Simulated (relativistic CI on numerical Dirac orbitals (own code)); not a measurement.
**Sensitivity of the levels of Fl84+ to α and to the nuclear radius**

Method of calculation: Dirac-Coulomb-Breit CI, KLI orbitals optimised for each configuration, derivatives by finite differences, unscaled Slater integrals, QED left out (own radial code, finite nucleus).

CI space (outside the closed core [Ar] 3d10): 4s2, 4s 4p, 4p2, 4s 4d, 4s 4f, 4d2, 4f2, 4p 4d. Levels of other configurations are missing.

With x = (α/α₀)² − 1 an excitation energy changes as ω = ω₀ + qx; K = 2q/ω₀ is the relative enhancement. Terms are leading LS components, so labels can repeat. The field-shift factor is F = δν/δ⟨r²⟩ for the transition from the lowest level.

Lowest level 4s2 1S_0.

| Level | ω₀ (cm⁻¹) | q (cm⁻¹) | F (GHz/fm²) |
| --- | --- | --- | --- |
| 4s 4p 3P°_0 | 1584035 | 135300 | -109000 |
| 4s 4p 3P°_1 | 1715371 | 174300 | -109000 |
| 4p2 3P_0 | 3584493 | 389000 | -219000 |
| 4s 4p 3P°_2 | 10334607 | 1.589e+07 | -145000 |
| 4s 4p 1P°_1 | 10574379 | 1.582e+07 | -144000 |
| 4p2 3P_1 | 12214476 | 1.605e+07 | -254000 |
| 4p2 1D_2 | 12230297 | 1.604e+07 | -249000 |
| 4s 4d 3D_1 | 12847058 | 1.612e+07 | -144000 |
| 4s 4d 3D_2 | 12938644 | 1.612e+07 | -148000 |
| 4s 4d 3D_3 | 14376250 | 1.779e+07 | -144000 |
| 4s 4d 1D_2 | 14501640 | 1.778e+07 | -144000 |
| 4p 4d 3F°_2 | 14512844 | 1.63e+07 | -254000 |
| 4p 4d 3D°_1 | 14787929 | 1.63e+07 | -254000 |

At this charge energies of transitions that change n are usually good to better than 1 %, and those within a shell (Δn = 0) to a few per cent.

Q: Which transition from the lowest level has the largest |K|?

A: 4s 4p 3P°_2 at 10334607 cm⁻¹, K = 3.07.
